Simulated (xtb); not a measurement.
Species: CH$_{2}$BO, SMILES `[BH-]C=O` (charge -1, multiplicity 3).

Question: Give a relaxed geometry from GFN2-xTB (xtb 6.7.1).

Answer: One answer among several that fit: the end point of this relaxation (other conformers can exist; outside a Z-matrix the atoms follow the SMILES, hydrogens last).
Cartesian coordinates (Å) in one orientation:
```xyz
5

B      0.938    -0.471     0.005
C     -0.499    -0.058     0.054
O     -1.002     1.116    -0.118
H      1.858     0.276    -0.214
H     -1.295    -0.863     0.273
```
